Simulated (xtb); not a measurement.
xtb input (GFN2-xTB):

```bash
xtb mol.xyz --gfn 2 --ohess tight --chrg 1 --uhf 1
```
mol.xyz:
```
3

B      0.10963996     0.00158859    -0.04933266
O      1.12272881    -0.30958580    -0.70294726
Cl    -1.21623033     0.33066029     0.81621738
```

Output:

```
           -------------------------------------------------
          |                Calculation Setup                |
           -------------------------------------------------

           -------------------------------------------------
          |                 G F N 2 - x T B                 |
           -------------------------------------------------

        Reference                      10.1021/acs.jctc.8b01176
      * Hamiltonian:
        H0-scaling (s, p, d)           1.850000    2.230000    2.230000
        zeta-weighting                 0.500000
      * Dispersion:
        s8                             2.700000
        a1                             0.520000
        a2                             5.000000
        s9                             5.000000
      * Repulsion:
        kExp                           1.500000    1.000000
        rExp                           1.000000
      * Coulomb:
        alpha                          2.000000
        third order                    shell-resolved
        anisotropic                    true
        a3                             3.000000
        a5                             4.000000
        cn-shift                       1.200000
        cn-exp                         4.000000
        max-rad                        5.000000

          ...................................................
          :                      SETUP                      :
          :.................................................:
          :  # basis functions                  18          :
          :  # atomic orbitals                  17          :
          :  # shells                            7          :
          :  # electrons                        15          :
          :  max. iterations                   250          :
          :  Hamiltonian                  GFN2-xTB          :
          :  restarted?                      false          :
          :  GBSA solvation                  false          :
          :  PC potential                    false          :
          :  electronic temp.          300.0000000     K    :
          :  accuracy                    1.0000000          :
          :  -> integral cutoff          0.2500000E+02      :
          :  -> integral neglect         0.1000000E-07      :
          :  -> SCF convergence          0.1000000E-05 Eh   :
          :  -> wf. convergence          0.1000000E-03 e    :
          :  Broyden damping             0.4000000          :
          :  net charge                          1          :
          :  unpaired electrons                  1          :
          ...................................................

 iter      E             dE          RMSdq      gap      omega  full diag
   1     -9.0495675 -0.904957E+01  0.154E+01    4.75       0.0  T
   2     -9.1377139 -0.881464E-01  0.912E+00    8.31       1.0  T
   3     -9.3194264 -0.181713E+00  0.588E+00    6.61       1.0  T
   4     -9.3226218 -0.319535E-02  0.318E+00    7.09       1.0  T
   5     -9.3557929 -0.331712E-01  0.617E-01    7.45       1.0  T
   6     -9.3551900  0.602919E-03  0.701E-01    7.65       1.0  T
[...]
 q only:       -1.128       0.324       0.780
   full:       -1.557       0.441       1.058       4.914
molecular quadrupole (traceless):
                xx          xy          yy          xz          yz          zz
 q only:        2.137      -1.211      -1.869      -2.902       0.810      -0.267
  q+dip:        2.209      -1.269      -1.952      -3.045       0.856      -0.256
   full:        1.265      -0.757      -1.153      -1.822       0.523      -0.112

           -------------------------------------------------
          |                Geometry Summary                 |
           -------------------------------------------------

      molecular mass/u    :       62.2633705
   center of mass at/Å    :       -0.3903561       0.1152493       0.2784289
  moments of inertia/u·Å² :        0.5301544E-08   0.9518793E+02   0.9518793E+02
rotational constants/cm⁻¹ :        0.3179759E+10   0.1770984E+00   0.1770984E+00

 * 2 selected distances

     #   Z          #   Z                                           value/Å
     1   5 B        2   8 O                                       1.1869810 (min)
     1   5 B        3  17 Cl                                      1.6665010 (max)

 * 2 distinct bonds (by element types)

   Z      Z             #   av. dist./Å        max./Å        min./Å
   5 B    8 O           1     1.1869810     1.1869810     1.1869810
   5 B   17 Cl          1     1.6665010     1.6665010     1.6665010

           -------------------------------------------------
          |               Frequency Printout                |
           -------------------------------------------------
 vibrational frequencies (cm⁻¹)
eigval :        0.00     0.00     0.00     0.00     0.00   334.62
eigval :      334.65   559.91  1961.15
 reduced masses (amu)
   1: 16.39   2: 15.76   3: 26.18   4: 33.00   5: 33.87   6: 12.76   7: 12.76   8: 23.27
   9: 12.82
 IR intensities (km·mol⁻¹)
   1:  0.17   2:  0.33   3: 15.72   4: 18.42   5: 18.28   6: 35.76   7: 35.87   8:  4.47
   9:  0.34
 Raman intensities (Ä⁴*amu⁻¹)
   1:  0.00   2:  0.00   3:  0.00   4:  0.00   5:  0.00   6:  0.00   7:  0.00   8:  0.00
   9:  0.00
 output can be read by thermo (or use thermo option).
 writing <g98.out> molden fake output.
 recommended (thermochemical) frequency scaling factor: 1.0
           -------------------------------------------------
          |             Thermodynamic Functions             |
           -------------------------------------------------

cin symmetry found (for desy threshold:  0.10E+00) used in thermo

          ...................................................
          :                      SETUP                      :
          :.................................................:
          :  # frequencies                           4      :
          :  # imaginary freq.                       0      :
          :  linear?                              true      :
          :  only rotor calc.                    false      :
          :  symmetry                              cin      :
          :  rotational number                       1      :
          :  scaling factor                  1.0000000      :
          :  rotor cutoff                   50.0000000 cm⁻¹ :
          :  imag. cutoff                  -20.0000000 cm⁻¹ :
          :.................................................:

    mode    ω/cm⁻¹     T·S(HO)/kcal·mol⁻¹    T·S(FR)/kcal·mol⁻¹   T·S(vib)
   ------------------------------------------------------------------------
   ------------------------------------------------------------------------

   temp. (K)  partition function   enthalpy   heat capacity  entropy
Note: The following floating-point exceptions are signalling: IEEE_UNDERFLOW_FLAG IEEE_DENORMAL
normal termination of xtb
                                   cal/mol     cal/K/mol   cal/K/mol   J/K/mol
 298.15  VIB   1.67                  590.710      4.344      3.001
         ROT  0.117E+04              592.502      1.987     16.027
         INT  0.195E+04             1183.212      6.331     19.028
         TR   0.475E+27             1481.254      4.968     38.288
         TOT                        2664.4655    11.2994    57.3166   239.8129

       T/K    H(0)-H(T)+PV         H(T)/Eh          T*S/Eh         G(T)/Eh
   ------------------------------------------------------------------------
    298.15    0.424610E-02    0.115142E-01    0.272330E-01   -0.157188E-01
   ------------------------------------------------------------------------

         :::::::::::::::::::::::::::::::::::::::::::::::::::::
         ::                  THERMODYNAMIC                  ::
         :::::::::::::::::::::::::::::::::::::::::::::::::::::
         :: total free energy          -9.326772980317 Eh   ::
         ::.................................................::
         :: total energy               -9.311054198146 Eh   ::
         :: zero point energy           0.007268111248 Eh   ::
         :: G(RRHO) w/o ZPVE           -0.022986893419 Eh   ::
         :: G(RRHO) contrib.           -0.015718782171 Eh   ::
         :::::::::::::::::::::::::::::::::::::::::::::::::::::

optimized geometry written to: xtbopt.xyz

           -------------------------------------------------
          | TOTAL ENERGY               -9.311054198146 Eh   |
          | TOTAL ENTHALPY             -9.299539990823 Eh   |
          | TOTAL FREE ENERGY          -9.326772980317 Eh   |
          | GRADIENT NORM               0.000032244260 Eh/α |
          | HOMO-LUMO GAP               8.104693131713 eV   |
           -------------------------------------------------

------------------------------------------------------------------------
------------------------------------------------------------------------
 total:
 SCF:
 ANC optimizer:
 analytical hessian:
```
